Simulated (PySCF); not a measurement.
One molecule, one basis, several functionals.

Species: Al₂BrF₂H₃.
SMILES: `[Br][AlH-]1[F+][AlH2-][F+]1`

PySCF, pcSseg-2 basis, density fitting, gas phase, PBE0-D3(BJ)/def2-SVP geometry. One functional is left out:

```csv
functional,exact exchange (%),HOMO energy (eV),LUMO energy (eV),dipole moment (D)
B97-D,0,-7.36,-1.40,1.308
BLYP,0,-7.22,-1.47,1.249
BP86,0,-7.50,-1.58,1.272
LDA,0,-7.54,-1.84,1.307
OPBE,0,-7.42,-1.26,1.269
PBE,0,-7.41,-1.57,1.245
B3LYP,20,-8.40,-1.03,1.339
B97-2,21,-8.41,-0.75,1.353
mPW1PW91,25,-8.70,-0.80,1.351
BHandHLYP,50,-9.79,-0.12,1.437
```

Question: Predict the row of PBE0 (25 % exact exchange) by straight lines through the other rows, and check it.

Answer: 
```
         property   line  computed  computed − line  mPW1PW91 (25 %), for comparison
 HOMO energy (eV)  -8.62     -8.68            -0.06                            -8.70
 LUMO energy (eV)  -0.80     -0.80             0.00                            -0.80
dipole moment (D)  1.357     1.349           -0.008                            1.351
```

Question: Which of these properties follows the share of exact exchange most closely, and which least?

Answer: Most closely the HOMO energy, least the dipole moment; the correlations over the tabulated rows are HOMO energy -0.994, LUMO energy 0.950, dipole moment 0.937. The HOMO energy moves by -0.483 eV for every 10 %. Functionals with the same share still differ in their other parts: at 0 % BLYP and LDA differ by 0.32 eV in it.

Run times: 11 timed runs behind this (inputs of 8 atoms) needed 29 to 34 s of wall time each (median 32 s), on one thread of Arm Neoverse V2. Of these: LDA/pcSseg-2 NMR shielding, 29 s; B3LYP/pcSseg-2 NMR shielding, 31 s; mPW1PW91/pcSseg-2 NMR shielding, 32 s; OPBE/pcSseg-2 NMR shielding, 33 s; BP86/pcSseg-2 NMR shielding, 34 s; PBE/pcSseg-2 NMR shielding, 34 s. This isn't a like-for-like benchmark. The hosts were shared with other jobs.
